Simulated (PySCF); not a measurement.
**A survey of ²⁹Si NMR shifts**

Level of theory: shielding tensors at PBE0/pcSseg-1 (GIAO), structure optimised with GFN2-xTB, in PySCF (rapidly exchanging positions averaged, a single conformation, non-relativistic Hamiltonian, isolated molecule).

Shieldings were converted by a linear fit to measured shifts: ²⁹Si (scatter 8.9 ppm rms, 25.8 ppm with the 6 outliers that the fit left out vs TMS, solution or neat liquid). Occasional misses reach two or three times the rms, and more in compound classes unlike the fitted ones.

Question: Give the ²⁹Si shifts of `C#C[SiH2]O[Si@H](OC)O[SiH3]`, `N#CC[SiH2]CC(F)=C(F)F`, `CCCC[SiH2]S`, `CC(=S)[SiH2]N([SiH3])[SiH3]`, `[H]/N=C\CS[SiH2][SiH2][SiH3]`, `O[SiH](O)O[SiH2]P`.

Answer: 
```
                                                    compound                           environment  δ (ppm)
[CH:1]#[C:2][SiH2:3][O:4][Si@H:5]([O:6][CH3:7])[O:8][SiH3:9]         Si9: silicon bonded to O, 3 H    -43.3
[CH:1]#[C:2][SiH2:3][O:4][Si@H:5]([O:6][CH3:7])[O:8][SiH3:9]      Si3: silicon bonded to C, O, 2 H    -54.5
[CH:1]#[C:2][SiH2:3][O:4][Si@H:5]([O:6][CH3:7])[O:8][SiH3:9]         Si5: silicon bonded to 3 O, H    -66.9
                                       N#CC[SiH2]CC(F)=C(F)F            silicon bonded to 2 C, 2 H    -38.8
                                                 CCCC[SiH2]S           silicon bonded to C, S, 2 H    -30.9
         [CH3:1][C:2](=[S:3])[SiH2:4][N:5]([SiH3:6])[SiH3:7]      Si4: silicon bonded to C, N, 2 H    -35.8
         [CH3:1][C:2](=[S:3])[SiH2:4][N:5]([SiH3:6])[SiH3:7]  Si6/7: silicon bonded to N, 3 H (×2)    -47.2
       [H]/[N:1]=[CH:2]\[CH2:3][S:4][SiH2:5][SiH2:6][SiH3:7]     Si5: silicon bonded to S, Si, 2 H    -49.7
       [H]/[N:1]=[CH:2]\[CH2:3][S:4][SiH2:5][SiH2:6][SiH3:7]        Si7: silicon bonded to Si, 3 H   -106.9
       [H]/[N:1]=[CH:2]\[CH2:3][S:4][SiH2:5][SiH2:6][SiH3:7]      Si6: silicon bonded to 2 Si, 2 H   -117.9
                   [OH:1][SiH:2]([OH:3])[O:4][SiH2:5][PH2:6]      Si5: silicon bonded to O, P, 2 H    -28.5
                   [OH:1][SiH:2]([OH:3])[O:4][SiH2:5][PH2:6]         Si2: silicon bonded to 3 O, H    -58.5
```

Cost: 6 timed runs behind this (PBE0/pcSseg-1 NMR shielding; inputs of 13 to 19 atoms) took 29 to 81 s of wall time each (median 53 s), on one thread of Arm Neoverse N1 or Arm Neoverse V1 (where recorded). Some hosts were shared, so the times are rough.
